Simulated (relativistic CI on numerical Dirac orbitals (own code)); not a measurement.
Sensitivity of the levels of Th XXIII to α and to the nuclear radius

Calculated at this level of theory: Dirac-Coulomb-Breit CI, separate exchange-only KLI orbitals for each configuration, derivatives by finite differences, unscaled Slater integrals, QED left out (own radial code, finite nucleus).

Configuration list (outside the closed core [Kr] 4d10 4f14): 5s2 5p6, 5s2 5p5 5d, 5s 5p6 5d, 5s2 5p5 5f, 5s 5p6 5f, 5p6 5d2, 5p5 5d3, 5p5 5d2 5f. Double excitations out of closed p, d and f shells are left out; levels of such configurations are missing from the list, as are those of other unlisted configurations, and high levels can miss mixing partners.

With x = (α/α₀)² − 1 an excitation energy changes as ω = ω₀ + qx; K = 2q/ω₀ is the relative enhancement. Terms are leading LS components, so labels can repeat. The field-shift factor is F = δν/δ⟨r²⟩ for the transition from the lowest level.

Lowest level 5s2 5p6 1S_0.

```
           Level  ω₀ (cm⁻¹)  q (cm⁻¹)       K  F (GHz/fm²)
5s2 5p5 5d 3P°_0     725975     30990  0.0854         28.1
5s2 5p5 5d 3P°_1     746568     38220   0.102         28.7
5s2 5p5 5d 3F°_3     762007     33140   0.087         26.6
5s2 5p5 5d 3D°_2     768031     33620  0.0876         28.1
5s2 5p5 5d 3F°_4     820644    109200   0.266         32.6
5s2 5p5 5d 1D°_2     832605    109400   0.263         34.8
5s2 5p5 5d 3D°_3     858099    107700   0.251         36.4
5s2 5p5 5d 3D°_1     938454    137100   0.292         19.4
5s2 5p5 5d 3F°_2    1197720    647100    1.08         -234
5s2 5p5 5d 3P°_2    1277699    723900    1.13         -224
5s2 5p5 5d 3F°_3    1288223    722900    1.12         -225
5s2 5p5 5d 1P°_1    1297243    603000    0.93         -207
  5s 5p6 5d 3D_1    1696346    454400   0.536        -1290
```

At this charge energies of transitions that change n are usually good to better than 1 %, and those within a shell (Δn = 0) to a few per cent.
